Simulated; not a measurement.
Reactions of CH7ClO2Si2, SMILES `CO[Si](O)([SiH3])Cl`.

Program: an electronic-structure code. Geometries: PBE0-D4/def2-TZVP. ΔE: electronic, gas phase. CCSD(T)/CBS adds triple-zeta CCSD(T) − MP2 to the extrapolated MP2 energy (def2 sets, frozen cores). This one scheme is used for every species, atoms too. DFT in def2-TZVPP. Open shells (•) are unrestricted, without spin–orbit coupling. Spin–orbit coupling would lower the free atoms: a little for C, Cl, O, Si. For As outer-core shells are correlated without core-valence functions, so the limit isn't a true one: a few kJ/mol of doubt a bond, and 10 to 20 or more in all where bonds break to atoms. Scalar relativity is left out up to krypton. Each species was taken in one conformer, which may not be the lowest.

| reaction | ωB97M-V (kcal/mol) | HF/CBS(def2) (kcal/mol) | ωB97X-V (kcal/mol) | CCSD(T)/CBS(def2) (kcal/mol) |
| --- | --- | --- | --- | --- |
| `CO[Si](O)([SiH3])Cl` + HCl → `CO[Si]([SiH3])(Cl)Cl` + H₂O | 0.5 | 2.9 | 0.8 | 0.0 |
| `CO[Si](O)([SiH3])Cl` + `C=C` → `C=C[Si](O)(Cl)OC` + SiH₄ | -5.6 | -6.0 | -4.2 | -4.5 |
| `CO[Si](O)([SiH3])Cl` + `[SiH3]C[AsH2]` → `[SiH3]C[AsH][SiH3]` + `CO[SiH](O)Cl` | -7.6 | -8.8 | -6.5 | -7.8 |
| `CO[Si](O)([SiH3])Cl` + H₂S → `O[Si]([SiH3])(S)Cl` + CH₃OH | 12.3 | 15.7 | 12.4 | 11.9 |
| `CO[Si](O)([SiH3])Cl` + H₂ → `CO[SiH](O)Cl` + SiH₄ | -7.1 | -14.7 | -6.3 | -6.1 |
| `CO[Si](O)([SiH3])Cl` + HCl → `O[Si]([SiH3])(Cl)Cl` + CH₃OH | 2.1 | 3.2 | 2.3 | 2.4 |
| `CO[Si](O)([SiH3])Cl` → `CO[Si]O` + `[SiH3]Cl` | 32.6 | 31.0 | 37.5 | 35.5 |
| `CO[Si](O)([SiH3])Cl` + H₂ → `CO[SiH]([SiH3])Cl` + H₂O | 22.9 | 20.1 | 22.3 | 21.9 |
| `CO[Si](O)([SiH3])Cl` → C• + Cl• + 7 H• + 2 O• + 2 Si• | 1120.6 | 820.7 | 1123.2 | 1121.4 |
| `CO[Si](O)([SiH3])Cl` + `O[SiH2][AlH2]` → `[AlH2][SiH2]O[SiH3]` + `CO[SiH](O)Cl` | -26.2 | -34.2 | -25.1 | -25.9 |

Largest T1 diagnostic: 0.014, for `CO[Si]O`.

Wall-clock times of runs on species here (2 to 14 atoms): PBE0-D4/def2-TZVPP single point (20 runs), 0.05 to 19 s each on 2 to 4 threads, plus one NVIDIA H100 GPU for 2 of the runs; PBE0-D4/def2-TZVP relaxation (20 runs), 0.15 to 89 s each on 2 to 4 threads, plus one NVIDIA H100 GPU for 4 of the runs. They ran on various AMD EPYC, Arm Neoverse and Intel Xeon processors (where recorded). Some hosts and some GPUs were shared, so the times are rough. The program was a development build.
